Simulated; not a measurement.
Consider the ligand exchange at the Si–F bond: `C#C[SiH](F)F` + CH₃OH → `C#C[SiH](F)OC` + H–F.

Program: an electronic-structure code. Geometries: PBE0-D4/def2-TZVP. ΔE: electronic, gas phase. CCSD(T)/CBS is the MP2 limit (def2-TZVPP, def2-QZVPP) plus CCSD(T) − MP2 in def2-TZVPP, frozen cores. This one scheme is used for every species. DFT in def2-TZVPP. One conformer a species, not always the lowest.

(1) Is it downhill or uphill in electronic energy at CCSD(T)/CBS, and by how much? (Estimate.)

(2) What do these levels give: LDA (SPW92), revPBE-D4, BHLYP-D4, B2PLYP, PBE-QIDH, BHLYP, RPA@PBE/def2-TZVPP, HF/def2-SVP, SCS-MP2/def2-TZVPP, CCSD/def2-TZVPP, SCS-MP2/def2-QZVPP, HF/CBS(def2)? (Estimate.)

(3) What do rigid-rotor, harmonic-oscillator terms from PBE0-D4/def2-TZVP frequencies (298.15 K, 1 bar) make of the CCSD(T)/CBS value? (Estimate.)

Largest T1 diagnostic among the species: 0.013.

Answers

(1) The program gave: Uphill: ΔE = +7.6 kcal/mol.

(2) Computed: LDA (SPW92) 7.2, revPBE-D4 7.2, BHLYP-D4 8.1, B2PLYP 9.1, PBE-QIDH 8.0, BHLYP 9.9, RPA@PBE/def2-TZVPP 8.1, HF/def2-SVP 9.3, SCS-MP2/def2-TZVPP 8.0, CCSD/def2-TZVPP 8.2, SCS-MP2/def2-QZVPP 8.1, HF/CBS(def2) 10.8 kcal/mol.

(3) The calculation gave: ΔZPE = -1.3 kcal/mol, ΔH = +7.1 kcal/mol, ΔS = -15 J/(mol·K), ΔG = +8.1 kcal/mol.

The D4 term adds −2.1 kcal/mol with B3LYP and −1.2 kcal/mol with PBE0; it sums over pairs of atoms, weighted by their polarisabilities, and B3LYP, whose exchange is more repulsive, gets the larger term. Leaving LDA and LC-ωPBE aside and taking each functional with its dispersion term where it has one, the values, not all of them listed here, spread over 2.4 kcal/mol, from revPBE-D4 to B97M-V. LDA lies −2.0 kcal/mol from PBE without D4. In def2-TZVPP, CCSD(T) changes the Hartree–Fock value by −2.8 kcal/mol (the triples alone add −0.5 kcal/mol) and MP2 changes it by −3.5 kcal/mol.

B3LYP here is the variant with VWN-RPA as its local correlation; programs differ in this.

Wall-clock times of runs on species here (2 to 11 atoms): CCSD(T)/def2-SVP single point (4 runs), 0.15 to 8 s each; PBE0-D4/def2-TZVPP single point (4 runs), 0.15 to 3.5 s each; BHLYP-D4/def2-TZVPP single point (4 runs), 0.2 to 3.6 s each; PBE0-D4/def2-TZVP relaxation (4 runs), 0.76 to 39 s each; MP2/def2-QZVPP single point (2 runs), 16 to 28 s each; PBE0-D4/def2-TZVP vibrational analysis (4 runs), 1.2 s to 3.2 min each. They ran on 2 to 4 threads of Arm Neoverse V1 (where recorded). Some hosts were shared, and the program was a development build.
